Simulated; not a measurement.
Input (CCSD(T)/def2-SVPD):

Input:
```yaml
crystal:
  periodic: [false, false, false]
  atoms:
    - {symbol: Sr, position_ang: [-0.00000000, -0.00000000, -0.40177766]}
    - {symbol: F, position_ang: [0.00000000, 0.00000000, 1.69639455]}
basis:
  gaussian:
    orbitals: def2-SVPD
magnetization: {spin_polarized: true, initial_magnetization: 1}
correlation: {method: ccsd_t, electrons: outside_noble_gas}
```

Output:

```
Functional definition: HF
integrals: 0.03 GiB planned
481 factors; integrals over basis functions are off by at most 6.7e-4 eV
mean field: 0.10 GiB planned
mean field evaluation 1: about -3528.5324 eV, gradient 2.6e1 eV
mean field evaluation 2: about -3528.6197 eV, gradient 2.6e1 eV
mean field evaluation 4: about -3531.4657 eV, gradient 1.4e0 eV
mean field evaluation 8: about -3531.5310 eV, gradient 1.1e-1 eV
mean field evaluation 16: about -3528.5324 eV, gradient 2.6e1 eV
mean field evaluation 32: about -3529.7640 eV, gradient 1.7e-1 eV
mean field evaluation 64: about -3529.0199 eV, gradient 1.1e-1 eV
mean field -3531.53170697 eV, -129.7813964728 hartree, gradient 2.1e-6 eV, S^2 0.750387; 2 other end points of the search recorded, 0 dependent functions left out
determinant -3531.53170697 eV, -129.7813964728 hartree, with singles and doubles -3537.50181320 eV, -130.0007938304 hartree
determinant -3529.76690539 eV, -129.7165412112 hartree, with singles and doubles -3535.72723034 eV, -129.9355791131 hartree
determinant -3529.42206802 eV, -129.7038686714 hartree, with singles and doubles -3535.42511837 eV, -129.9244767030 hartree
5 core orbitals not correlated, not the lowest: weight in the atoms' cores, before any rotation towards them, 0.919 or more for the frozen orbitals, at most 0.069 for the correlated occupied ones
reference -3531.53170697 eV, -129.7813964728 hartree; 5, 4 occupied and 39, 40 virtual orbitals, 481 factors
second order -6.01247054 eV of doubles, -0.00000000 eV of singles
coupled cluster: 0.12 GiB planned
cycle   1  -5.96835069 eV  change   -5.4e-2 eV  update   1.7e-2
cycle   2  -5.97861709 eV  change   -1.0e-2 eV  update   5.5e-3
cycle   3  -5.97920213 eV  change   -5.9e-4 eV  update   3.6e-3
cycle   4  -5.98018616 eV  change   -9.8e-4 eV  update   1.2e-3
cycle   5  -5.98021250 eV  change   -2.6e-5 eV  update   6.0e-4
cycle   6  -5.98021552 eV  change   -3.0e-6 eV  update   2.4e-4
cycle   7  -5.98020774 eV  change    7.8e-6 eV  update   1.1e-4
cycle   8  -5.98019651 eV  change    1.1e-5 eV  update   3.6e-5
cycle   9  -5.98020314 eV  change   -6.6e-6 eV  update   1.3e-5
cycle  10  -5.98020439 eV  change   -1.3e-6 eV  update   4.6e-6
perturbative correction -0.13226560 eV, -0.0048606710 hartree
Total energy: -3537.64417695 eV, -130.0060256017 hartree
```
